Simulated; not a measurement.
Reactions of CH6AsNZn, SMILES `N[CH2][Zn][AsH2]`.

Isolated molecules relaxed with PBE0-D4/def2-TZVP; ΔE leaves out vibrations. CCSD(T)/CBS is the MP2 limit (def2-TZVPP, def2-QZVPP) plus CCSD(T) − MP2 in def2-TZVPP, frozen cores. This one scheme is used for every species, atoms too. For atomizations the MP2-based limit and the directly extrapolated one differ by several kJ/mol either way, and by 10 to 25 for some Ge, Se and Sn compounds, so smaller differences from it don't rank the levels. DFT in def2-TZVPP. Open shells (•) are unrestricted, without spin–orbit coupling. Spin–orbit coupling would lower the free atoms: a little for C. Bonds to As, Ge, Zn are less sure, by a few kJ/mol each and by 10 to 20 or more in all where they break to atoms, as the def2 sets lack core-valence functions. Scalar relativity is left out up to krypton. One conformer a species, not always the lowest.

```tsv
reaction	B2PLYP (kJ/mol)	PBE0-D4 (kJ/mol)	CCSD/CBS(def2) (kJ/mol)	CCSD(T)/CBS(def2) (kJ/mol)
`N[CH2][Zn][AsH2]` + H–F → `N[CH2][Zn][F]` + `[AsH3]`	-25	-10	-16	-14
`N[CH2][Zn][AsH2]` → As• + C• + 6 H• + N• + Zn (atom)	2852	2893	2842	2889
`N[CH2][Zn][AsH2]` + SiH₄ → `N[CH2][Zn][SiH3]` + `[AsH3]`	57	51	63	61
`N[CH2][Zn][AsH2]` + `CC(=O)O` → `CC(=O)O[AsH2]` + `N[CH2][ZnH]`	96	106	109	106
`N[CH2][Zn][AsH2]` + `S[S][GeH3]` → `[GeH3][S]S[AsH2]` + `N[CH2][ZnH]`	51	49	59	55
`N[CH2][Zn][AsH2]` + H₂ → `N[CH2][ZnH]` + `[AsH3]`	50	55	56	60
`N[CH2][Zn][AsH2]` + `BS` → `B[S][Zn][CH2]N` + `[AsH3]`	-18	-19	-15	-18
`N[CH2][Zn][AsH2]` + NH₃ → `N[AsH2]` + `N[CH2][ZnH]`	114	121	124	125
`N[CH2][Zn][AsH2]` + CH₃OH → `CO[AsH2]` + `N[CH2][ZnH]`	92	103	105	104
`N[CH2][Zn][AsH2]` + `NB1C[SiH2]1` → `NB1[SiH2]C1[AsH2]` + `N[CH2][ZnH]`	87	86	90	86
```

Largest T1 diagnostic: 0.017, for Zn (atom).

Wall times of runs on species here (2 to 12 atoms): PBE0-D4/def2-TZVPP single point (20 runs), 0.05 to 11 s each on 2 to 4 threads, plus one NVIDIA H100 GPU for one of the runs; PBE0-D4/def2-TZVP vibrational analysis (18 runs), 0.15 s to 3.4 min each on 2 to 4 threads, plus one NVIDIA H100 GPU for one of the runs. They ran on various AMD EPYC, Arm Neoverse and Intel Xeon processors (where recorded). Some hosts and some GPUs were shared with other jobs. The program was a development build.
